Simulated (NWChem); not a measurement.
System: CH₄AlCl₃O; SMILES of its parts CO.[Cl][Al]([Cl])[Cl]

```xyz
10

Al    -0.0088     0.2061    -0.1999
Cl     1.9521    -0.4318    -0.6816
Cl    -0.1978     2.1554     0.6157
Cl    -1.5433    -0.5363    -1.4404
C      0.0242    -2.0678     1.7572
O     -0.3117    -0.7042     1.4752
H      1.1144    -2.1909     1.8169
H     -0.3725    -2.6632     0.9263
H     -0.4645    -2.3750     2.6907
H     -0.1821    -0.1093     2.2288
```
Atoms are numbered in this order, from 1.

Coordinates come from a PBE0/def2-SVP optimisation.

Question: Give the principal values of the shielding tensors (ppm) of Al1, Cl2, Cl3, Cl4, C5 from LDA (Slater exchange, VWN5)/pcSseg-1, GIAO (NWChem), with their diamagnetic and paramagnetic parts as GIAO splits them.

Answer: 
```tsv
atom	σ11	σ22	σ33	isotropic	diamagnetic	paramagnetic
Al1	352.8	449.3	465.6	422.6	797.8	-375.3
Cl2	821.2	875.1	1042.8	913.0	1148.7	-235.6
Cl3	832.7	843.2	1049.0	908.3	1148.9	-240.6
Cl4	831.1	867.8	1060.1	919.7	1148.6	-229.0
C5	89.0	101.5	183.0	124.5	248.7	-124.2
```
